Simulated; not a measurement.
A geometry optimisation was started from the structure below. HfH3, start shape: trigonal planar.

```xyz
4

Hf     0.0000     0.0000     0.0000
H      2.1257     0.0000     0.0000
H     -1.0628     1.8409     0.0000
H     -1.0628    -1.8409     0.0000
```
Charge 0, spin multiplicity 2.

What does the optimisation end at, by Hartree-Fock/def2-TZVP with def2 ECPs, unrestricted?

After 5 energy evaluations the energy has fallen by 16.5 kcal/mol and the intended bonds are there, in a shape that is trigonal planar. The end point (D3h): minimum.

Final distances Hf1–H2 1.892 Å, Hf1–H3 1.892 Å, Hf1–H4 1.892 Å; angles at Hf1 120, 120, 120°.

At the end point <S²> = 0.75. Spin–orbit coupling is left out, which matters for heavy atoms. The multiplicity was held at 2; other spin states were not compared, and one may lie lower. Bonds are judged by distance (1.2 times the sum of covalent radii, 1.32 for bridging hydrogen, 1.5 where pieces are held stiffly; atoms across a flat four-ring of two O, N, S or halogen bridges, and doubly bridged s-block atoms, are not joined).
